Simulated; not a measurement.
Consider the ligand exchange at a B–C bond: `C=CB1C[SiH2]1` + HCl → `ClB1C[SiH2]1` + ethylene.

Computed with an electronic-structure code on PBE0-D4/def2-TZVP structures; ΔE is electronic, products minus reactants. CCSD(T)/CBS is the MP2 limit (def2-TZVPP, def2-QZVPP) plus CCSD(T) − MP2 in def2-TZVPP, frozen cores. This one scheme is used for every species. DFT in def2-TZVPP. Each species was taken in one conformer, which may not be the lowest.

Question: Is it downhill or uphill in electronic energy at CCSD(T)/CBS, and by how much? (Estimate.)

Answer: The calculation gave: Downhill: ΔE = -58.1 kJ/mol.

Question: What do these levels give: r2SCAN-D4, ωB97X-V, ωB97M-V, MP2/def2-TZVPP, CCSD(T)/def2-TZVPP, CCSD/CBS(def2)? (An estimate is asked.)

Answer: the program gave: r2SCAN-D4 -60.7, ωB97X-V -61.9, ωB97M-V -60.4, MP2/def2-TZVPP -57.6, CCSD(T)/def2-TZVPP -57.4, CCSD/CBS(def2) -59.4 kJ/mol.

Largest T1 diagnostic among the species: 0.013.

The D4 term adds +3.8 kJ/mol with B3LYP and +2.4 kJ/mol with PBE0; it sums over pairs of atoms, weighted by their polarisabilities, and B3LYP, whose exchange is more repulsive, gets the larger term. In def2-TZVPP, CCSD(T) changes the Hartree–Fock value by +8.9 kJ/mol (the triples alone add +1.4 kJ/mol) and MP2 changes it by +8.7 kJ/mol.

B3LYP here is the variant with VWN-RPA as its local correlation; programs differ in this.

Wall times of runs on species here (2 to 12 atoms): B97M-V/def2-TZVPP single point (3 runs), 0.7 to 8.5 s each on 2 threads; CCSD(T)/def2-TZVPP single point (4 runs), 0.25 s to 2.4 min each on 2 to 4 threads. They ran on AMD EPYC 7R13 or Arm Neoverse V2 (where recorded). Some hosts were shared with other jobs. The program was a development build.
